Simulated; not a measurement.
All-electron atom: Mt in [Rn] 5f14 6d7 7s1 7p1 (a chosen configuration; the ground configuration is not known). Calculated with a radial shooting solver on a logarithmic mesh with Libxc functionals: Dirac Kohn-Sham, LDA (Slater exchange, Perdew-Wang correlation), spin-unpolarised, spherical densities, finite nucleus; open shells are shared between the two j in proportion to 2j + 1; Fermi nuclear charge, rms radius 6.02 fm (estimated from 0.836 A^(1/3) + 0.57 fm).

X-ray form factor f0, the Fourier transform of the density (f0(0) = 109):

| sin(theta)/lambda (1/angstrom) | f0 (electrons) |
|---|---|
| 0.05 | 107.386 |
| 0.1 | 103.486 |
| 0.15 | 98.592 |
| 0.2 | 93.414 |
| 0.25 | 88.311 |
| 0.3 | 83.442 |
| 0.4 | 74.605 |
| 0.5 | 67.006 |
| 0.6 | 60.557 |
| 0.8 | 50.509 |
| 1 | 43.262 |
| 1.25 | 36.695 |
| 1.5 | 31.685 |
| 2 | 23.863 |

Time and hardware: the run behind this took 0.23 s of wall time on one thread of Arm Neoverse V2. The host was shared with other jobs, which can slow a run.
